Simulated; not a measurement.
Species: neutral californium. Configuration: [Rn] 5f10 7s1 6f1 (not the ground configuration).

All-electron calculation, scalar-relativistic Kohn-Sham, PBE, spin-polarised, spherical densities, point nucleus; open shells are filled with parallel spins first (spin-orbit coupling, left out, can overturn this in heavy ions). Program: a radial shooting solver on a logarithmic mesh with Libxc functionals.

Energy parts (hartree):
| part | energy |
|---|---|
| total | -32945.6338 |
| kinetic | 40019.0635 |
| electron-nucleus | -84564.1427 |
| Hartree | 12129.7239 |
| exchange-correlation | -530.2785 |

Orbitals (lengths in bohr, moments of r in powers of bohr):
\begin{tabular}{lrrr}
orbital & occ. & eigenvalue (hartree) & <r> \\ \hline
1s up & 1 & -4992.059 & 0.01236 \\
1s down & 1 & -4992.059 & 0.01236 \\
2s up & 1 & -956.7925 & 0.05189 \\
2s down & 1 & -956.7918 & 0.05189 \\
2p up & 3 & -774.3267 & 0.04936 \\
2p down & 3 & -774.3260 & 0.04936 \\
3s up & 1 & -246.4795 & 0.1341 \\
3s down & 1 & -246.4609 & 0.1341 \\
3p up & 3 & -196.6320 & 0.1401 \\
3p down & 3 & -196.6122 & 0.1400 \\
3d up & 5 & -157.9009 & 0.1278 \\
3d down & 5 & -157.8853 & 0.1278 \\
4s up & 1 & -65.16885 & 0.2886 \\
4s down & 1 & -65.15686 & 0.2886 \\
4p up & 3 & -48.94977 & 0.3140 \\
4p down & 3 & -48.93990 & 0.3140 \\
4d up & 5 & -34.20414 & 0.3247 \\
4d down & 5 & -34.19308 & 0.3247 \\
4f up & 7 & -19.10496 & 0.3157 \\
4f down & 7 & -19.08718 & 0.3156 \\
5s up & 1 & -14.98550 & 0.5891 \\
5s down & 1 & -14.92901 & 0.5883 \\
5p up & 3 & -9.83840 & 0.6677 \\
5p down & 3 & -9.76541 & 0.6666 \\
5d up & 5 & -4.85624 & 0.7739 \\
5d down & 5 & -4.77004 & 0.7727 \\
5f up & 7 & -0.36005 & 1.183 \\
5f down & 3 & -0.27555 & 1.208 \\
6s up & 1 & -2.27918 & 1.298 \\
6s down & 1 & -2.19967 & 1.305 \\
6p up & 3 & -1.08899 & 1.649 \\
6p down & 3 & -1.02846 & 1.663 \\
6f up & 1 & -0.01734 & 16.29 \\
7s up & 1 & -0.29153 & 3.550 \\
7s down & 0 & -0.25212 & 3.564 \\
\end{tabular}

The highest occupied level is 6f up at -0.472 eV. The configuration is held as typed, so some empty levels lie below it. The density falls to 0.001 e/bohr^3 at r = 4.40 bohr. Spin moment in Bohr magnetons: 6.

Cost: the run behind this took 0.43 s on one thread (processor not recorded).
